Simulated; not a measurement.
All-electron atom: neutral uranium in [Rn] 5f(5/2: 4, 7/2: 0) 7s1 7p(1/2: 1, 3/2: 0) (not the ground configuration). All-electron calculation, Dirac Kohn-Sham, relativistic LDA (MacDonald-Vosko exchange, VWN5 correlation), spin-unpolarised, spherical densities, finite nucleus; Fermi nuclear charge, rms radius 5.8571 fm. Program: a radial shooting solver on a logarithmic mesh with Libxc functionals.

Normalised radial functions P(r) = r R(r) (large component), r in bohr:

```
   r/bohr * 6p3/2 (the largest magnitude, 0.789, reaches the edge; | marks zero)
0.0006463                             *
  0.00107                             *
 0.001757                             *
 0.002908                             *
 0.004814                             |*
 0.007969                             |*
  0.01309                             |  *
  0.02166                             |    *
  0.03586                             |    *
  0.05936                             |*
  0.09825                      *      |
   0.1613                           * |
   0.2671                             |         *
   0.4421                        *    |
   0.7318                 *           |
    1.202                             |                 *
    1.989                             |                          *
    3.293                             |         *
    5.451                             |*
    8.951                             *
    14.82                             *
```

6p3/2: eigenvalue -20.135 eV, 4 radial nodes at r = 0.0625, 0.175, 0.403, 0.918 bohr, <r> = 1.93 bohr, 90 % of the charge inside 2.81 bohr.

Timing: the calculation behind this took 0.24 s of wall time on one thread (processor not recorded).
